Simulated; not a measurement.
Excited configurations of the dubnium ion Db2+: one electron is placed in a higher orbital outside [Rn] 5f14 6d2. The ground configuration is [Rn] 5f14 6d2 7s1. Method: Dirac Kohn-Sham, PBE, spin-unpolarised, spherical densities, finite nucleus; open shells are shared between the two j in proportion to 2j + 1; Fermi nuclear charge, rms radius 5.96 fm (estimated from 0.836 A^(1/3) + 0.57 fm); computed with a radial shooting solver on a logarithmic mesh with Libxc functionals. Excitation = E - E(ground); binding = E(ion) - E, where the ion is the core of charge +3; n* = 3/sqrt(2 binding) in atomic units, and the quantum defect is n - n*. Eigenvalue and <r> are those of j = l + 1/2.

| outer orbital | excitation (eV) | binding (eV) | n* | quantum defect | eigenvalue (eV) | <r> (bohr) |
|---|---|---|---|---|---|---|
| 6f | 16.308 | 8.166 | 3.872 | 2.128 | -6.338 | 5.456 |
| 7p | 7.656 | 16.817 | 2.698 | 4.302 | -12.988 | 3.798 |
| 7d | 14.567 | 9.907 | 3.516 | 3.484 | -8.096 | 5.525 |
| 7f | 19.021 | 5.453 | 4.739 | 2.261 | -4.491 | 9.542 |

The Delta-SCF ionisation energy is 24.474 eV (NIST Atomic Spectra Database: 23 eV, theoretical). Self-interaction in the functional shifts the binding energies and quantum defects, so they are the method's values and not measured ones. Spin polarisation and multiplet splitting are left out, so open shells lie too high by an amount that depends on their filling. Sharing an open shell by 2j + 1 raises it above the true ground level by a part of the spin-orbit splitting, which enters the differences from NIST.

Beside tabulated values, note that spin-unpolarised runs miss the spin-polarisation part of the exchange energy of open shells.

Cost: 6 timed runs behind this took 0.19 to 0.22 s of wall time each (median 0.21 s), on one thread (processor not recorded).
